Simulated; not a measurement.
Results of a calculation; reference values are marked as such.
Dispersion coefficients C6 (hartree bohr^6) between ground-configuration atoms and ions, from the Casimir-Polder integral (3/pi) of alpha_A(iw) alpha_B(iw). Level of theory: scalar-relativistic Kohn-Sham, LB94 model potential, spin-polarised, spherical densities, finite nucleus; open shells are filled with parallel spins first (spin-orbit coupling, left out, can overturn this in heavy ions); Fermi nuclear charge, rms radius of each element as measured or else 0.836 A^(1/3) + 0.57 fm (a radial shooting solver on a logarithmic mesh with Libxc functionals). Response by self-consistent Sternheimer equations with the Hartree and adiabatic LDA kernel, the relativistic mass of each level held fixed and spin-orbit coupling left out. For heavy and open-shell atoms this level of theory can miss by tens of per cent.

\begin{tabular}{lrrrrrrrrr}
C6 & Sg & Ir+ & Fm & W & Pm & Xe & Br & C & Sr2+ \\ \hline
Sg & 624.9 &  &  &  &  &  &  &  &  \\
Ir+ & 319.3 & 168.4 &  &  &  &  &  &  &  \\
Fm & 768.0 & 380.0 & 982.0 &  &  &  &  &  &  \\
W & 622.0 & 313.0 & 776.6 & 623.6 &  &  &  &  &  \\
Pm & 1061 & 507.4 & 1410 & 1089 & 2106 &  &  &  &  \\
Xe & 415.4 & 218.1 & 493.5 & 407.9 & 658.8 & 284.1 &  &  &  \\
Br & 312.7 & 164.0 & 371.6 & 307.2 & 496.3 & 213.9 & 161.1 &  &  \\
C & 168.7 & 87.28 & 203.3 & 166.9 & 275.5 & 114.1 & 85.95 & 46.15 &  \\
Sr2+ & 121.9 & 67.78 & 137.7 & 116.4 & 173.7 & 86.89 & 65.23 & 33.92 & 29.62 \\
\end{tabular}

Static polarisabilities (bohr^3): Sg ([Rn] 5f14 6d4 7s2) 50.82, Ir+ ([Xe] 4f14 5d7 6s1) 21.34, Fm ([Rn] 5f12 7s2) 79.57, W ([Xe] 4f14 5d4 6s2) 54.81, Pm ([Xe] 4f5 6s2) 143.3, Xe ([Xe]) 27.03, Br ([Ar] 3d10 4s2 4p5) 20.37, C ([He] 2s2 2p2) 11.91, Sr2+ ([Kr]) 5.947. The combination rule 2 Ca Cb / ((alpha_b/alpha_a) Ca + (alpha_a/alpha_b) Cb) gives 199.1 for C-Fm, against 203.3 from the integral.

Run times: 9 timed runs behind this needed 0.18 to 2.1 s of wall time each (median 1.3 s), on one thread (processor not recorded).
